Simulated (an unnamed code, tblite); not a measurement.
Removing and adding an electron: SiHMe2Cl (C2H7ClSi). Charge 0, multiplicity 1. Geometry: r2SCAN-D4/def2-SVP. The unnamed code, gas phase; energy differences of separate SCF runs; the oxidised species was run as a doublet alone; the reduced species was run as a doublet alone.

```xyz
11

Si   -0.192   -0.209    0.627
H    -1.399    0.038    1.468
C     0.720    1.387    0.297
H     1.036    1.865    1.237
H     0.073    2.095   -0.248
H     1.619    1.203   -0.312
C    -0.657   -1.092   -0.952
H    -1.163   -2.046   -0.740
H     0.239   -1.306   -1.556
H    -1.339   -0.469   -1.555
Cl    1.063   -1.464    1.734
```

The xTB rows come from tblite. HOMO above LUMO, or a gap near zero within one spin, warns that the state may not be the lowest or that an electron is smeared out.

```json
{"level": "GFN2-xTB", "−HOMO (eV)": "11.09", "vertical IE (eV)": "13.89", "−LUMO (eV)": "4.88", "vertical EA (eV)": "1.91", "HOMO–LUMO gap (eV)": "6.20", "IE − EA (eV)": "11.97", "remarks": "–"}
{"level": "PBE-D4/def2-TZVPD", "−HOMO (eV)": "7.21", "vertical IE (eV)": "–", "−LUMO (eV)": "0.43", "vertical EA (eV)": "-0.85", "HOMO–LUMO gap (eV)": "6.79", "IE − EA (eV)": "–", "remarks": "HOMO above zero (-1 doublet)"}
{"level": "r2SCAN-D4/def2-TZVPD", "−HOMO (eV)": "7.52", "vertical IE (eV)": "–", "−LUMO (eV)": "-0.18", "vertical EA (eV)": "-1.06", "HOMO–LUMO gap (eV)": "7.70", "IE − EA (eV)": "–", "remarks": "HOMO above zero (-1 doublet)"}
{"level": "PBE0-D4/def2-TZVPD", "−HOMO (eV)": "8.55", "vertical IE (eV)": "–", "−LUMO (eV)": "-0.18", "vertical EA (eV)": "-1.01", "HOMO–LUMO gap (eV)": "8.73", "IE − EA (eV)": "–", "remarks": "HOMO above zero (-1 doublet)"}
```

Question: Estimate the rows for GFN1-xTB, r2SCAN-D4/def2-TZVP, PBE0-D4/def2-TZVP.

Answer: 
| level | −HOMO (eV) | vertical IE (eV) | −LUMO (eV) | vertical EA (eV) | HOMO–LUMO gap (eV) | IE − EA (eV) | remarks |
| --- | --- | --- | --- | --- | --- | --- | --- |
| GFN1-xTB | 11.84 | 14.55 | 4.58 | 1.98 | 7.25 | 12.58 | – |
| r2SCAN-D4/def2-TZVP | 7.50 | 10.37 | -0.39 | – | 7.89 | – | gap within one spin near zero (+1 doublet) |
| PBE0-D4/def2-TZVP | 8.51 | 10.57 | -0.88 | – | 9.40 | – | – |

Run but left out: PBE-D4/def2-TZVP (charge +1 doublet: an occupied level 0.09 eV above an empty one).   A HOMO above zero means that the electron is unbound at that level or that self-interaction error raises the level; the energy of removing that electron tells which. Raw xTB energy differences between charge states are shifted by several eV; the methods need an empirical correction for them. A negative affinity means that the extra electron isn't bound; its size then hangs on the basis.

Wall-clock times with 11 atoms in the input: PBE0-D4/def2-TZVP single point in the unnamed code (2 runs), 1.6 to 6.5 s each on 4 threads; PBE-D4/def2-TZVPD single point in the unnamed code (2 runs), 1.8 to 9.5 s each on 4 threads; r2SCAN-D4/def2-TZVP single point in the unnamed code (2 runs), 2.4 to 11 s each on 4 threads; r2SCAN-D4/def2-TZVPD single point in the unnamed code (2 runs), 3.4 to 19 s each on 4 threads; PBE0-D4/def2-TZVPD single point in the unnamed code (2 runs), 2.4 to 21 s each on 4 threads. They ran on Arm Neoverse V2. The times give a sense of scale, and aren't a controlled comparison. The hosts were shared, and the unnamed code was a development build.
